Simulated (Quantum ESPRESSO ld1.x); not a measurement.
Values are calculated unless marked as measured or tabulated.
Question: U49+, configuration [Kr] 4d7 (the NIST ground configuration). Code: ld1.x of Quantum ESPRESSO 7.5. Model: scalar-relativistic Kohn-Sham, LDA (Slater exchange, Perdew-Zunger correlation), spin-polarised, spherical densities, point nucleus; open shells are filled with parallel spins first. Some entries of the table are withheld. Estimate them.

orbital,occ.,eigenvalue (eV),<r> (bohr)
1s up,1,-118433,0.01364
1s down,1,-118433,0.01364
2s up,1,-24104.5,0.05729
2s down,1,-24100.3,0.05728
2p up,3,-20428.1,0.05340
2p down,3,-20424.4,0.05340
3s up,1,-7833.78,0.1467
3s down,1,-7830.94,0.1467
3p up,3,-6808.14,0.1505
3p down,3,-6805.10,0.1504
3d up,5,-5939.34,0.1365
3d down,5,-5935.46,0.1365
4s up,1,-3502.97,0.2984
4s down,1,-3493.98,0.2985
4p up,3,-3133.24,0.3138
4p down,3,-3124.44,0.3139
4d up,5,(1),0.3129
4d down,2,(2),0.3130

Answer: 
(1) 4d up eigenvalue (eV): -2790.45
(2) 4d down eigenvalue (eV): -2781.59

The calculation behind this needed 0.96 s of wall time on one thread (processor not recorded).
